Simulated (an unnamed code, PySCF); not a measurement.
Molecule: PbO (charge 0, singlet). SMILES: [O]=[Pb]
Geometry from a B3LYP-D3(BJ)/def2-TZVP (unnamed code) optimisation:
```
Pb
O 1 1.9216
```
Charge 0, spin multiplicity 1.

Wanted: atomisation energy, in kcal/mol. Set-up: spin-orbit terms left out; UHF or UKS for open shells; atomisation electronic, to ground-state atoms; def2 sets with scalar-relativistic core potentials past Kr. First-principles rows: single points at B3LYP-D3(BJ) geometries (unnamed code).

```csv
species,coefficient,"E at BP86/def2-SVP (PySCF), Eh","E at wB97M-V/def2-TZVPD (unnamed code), Eh"
[O]=[Pb],-1,-268.16709,-268.01625
O atom,+1,-74.99134,-75.07806
Pb atom,+1,-192.98037,-192.76342
```

 1 Eh = 627.5095 kcal/mol.

Work the quantity out at each level.


- BP86/def2-SVP: the sum of coefficient times E is 0.19538 Eh, or 122.60 kcal/mol. Result: 122.6 kcal/mol.
- wB97M-V/def2-TZVPD: the sum of coefficient times E is 0.17477 Eh, or 109.67 kcal/mol. Result: 109.7 kcal/mol.
